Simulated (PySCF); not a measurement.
# How the electrostatic solvation energy scales with the dielectric constant

System: H$_{2}$AlFO$_{2}$ (SMILES [OH][Al]([OH])[F]), singlet, geometry from GFN2-xTB (such geometries of metal compounds can be far from the true shape). Level: PBE/def2-SVP (PySCF). Sums are taken with unrounded values, so a last digit can differ.

IEF-PCM at a fixed geometry gives E(solvent) - E(gas) = -8.41 kcal/mol in water (ε = 78.3553). Other solvents: dichloromethane (ε = 8.93), chloroform (ε = 4.7113).

Q: Estimate the other solvents by scaling with f(ε) = (ε - 1)/(2ε + 1) (Onsager, for a dipole).

A: f = 0.4905 for water; each estimate is -8.41 × f(ε)/0.4905.
| solvent | f(ε) | estimate (kcal/mol) | IEF-PCM run (kcal/mol) |
|---|---|---|---|
| dichloromethane | 0.4205 | -7.21 | -7.16 |
| chloroform | 0.3561 | -6.10 | -6.03 |
The scaling leaves out higher multipoles, the cavity's shape and the solute's polarisation. Cavity and dispersion terms are in neither column.
